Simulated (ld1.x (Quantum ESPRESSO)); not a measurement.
# Configuration tests for Cs (Z = 55) (RRKJ)

Cs (Z = 55), norm-conserving RRKJ (Kleinman–Bylander form), made with ld1.x (Quantum ESPRESSO) 7.5 (PBE, scalar-relativistic). Core [Kr] 4d10, reference 5s2 5p6 5d0 6s0 6p1. Waves: 5s (bound): rc 2.15 bohr; 5p (bound): rc 3.30 bohr; 5d (bound, empty): rc 4.20 bohr. Local part: all-electron potential smoothed inside 2.90 bohr (lloc = -2). Core correction: a·sin(br)/r model core inside 2.25 bohr. rho0 = 0.001.

Occupied shells without a wave of their own: 6p. They enter only through the test configuration that unscreens the potential, and ld1.x also counts them in the model core charge.

Energies are relative to the spin-unpolarised reference configuration 5s2 5p6 5d0 6s0 6p1; without spin polarisation the order of configurations can differ from experiment.

ld1.x takes every shell without a wave as core, so the model core holds the 6p electrons as well and exchange and correlation see them twice. This cancels in the reference configuration, but the file is broken for other ones, and its errors say nothing about a proper core correction.

```tsv
valence configuration	charge	ΔE all-electron (eV)	error AE − PS (meV)
5s2 5p6 5d0 6s1 6p0	0	-1.371	+139
5s2 5p6 5d0 6s0 6p0	+1	2.493	-193
5s2 5p6 5d0 6s0.5 6p0	+0.5	0.099	+22
5s1 5p6 5d0 6s1 6p0	+1	30.312	+758
5s2 5p5 5d0 6s1 6p0	+1	16.494	+563
5s2 5p6 5d1 6s0 6p0	0	0.300	-23
5s2 5p6 5d0.5 6s0.5 6p0	0	-0.528	+64
```

Levels in the configuration 5s2 5p6 5d0 6s0 6p0:

```
level  all-electron (eV)  pseudo (eV)
   5s            -31.938      -31.971
   5p            -18.670      -18.706
```

Time and hardware: the calculation behind this needed 2.5 s on one thread (processor not recorded).
